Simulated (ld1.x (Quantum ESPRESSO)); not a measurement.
## Building the RRKJ potential for americium (Am) (LDA (PZ), scalar-relativistic).

Am, norm-conserving RRKJ (Kleinman–Bylander form), made with ld1.x (Quantum ESPRESSO) 7.5 (LDA (PZ), scalar-relativistic). Core [Xe] 4f14 5d10, reference 5f7 6s2 6p6 6d0 7s1 7p0 (charge +1). Waves: 6s (bound): rc 1.45 bohr; 6p (bound): rc 1.60 bohr; 5f (bound): rc 1.25 bohr; 6d (bound, empty): rc 3.95 bohr. Local part: the d channel. Core correction: a·sin(br)/r model core inside 0.65 bohr.

Occupied shells without a wave of their own: 7s. They enter only through the test configuration that unscreens the potential, and ld1.x also counts them in the model core charge.

All-electron outer shells of the reference configuration (LDA (PZ), scalar-relativistic, ld1.x):

```tsv
shell	level (eV)	outermost node (bohr)	outermost maximum (bohr)
5p	-239.07	0.39	0.67
5d	-117.53	0.41	0.75
6s	-57.48	0.73	1.26
6p	-29.43	0.83	1.52
7s	-9.34	1.65	3.23
5f	-9.03	0.41	0.96
6d	-7.00	1.01	2.33
7p	-5.22	2.11	4.41
```

Question: Does the generator finish with these settings?

Answer: No. ld1.x (Quantum ESPRESSO) 7.5 stopped with "compute_chi: n is too large": near the origin the numerical χ = (ε − T − V_loc)φ did not join its small-r series within 0.05 bohr.

Time and hardware: the calculation behind this lasted 0.16 s of wall time on one thread (processor not recorded).
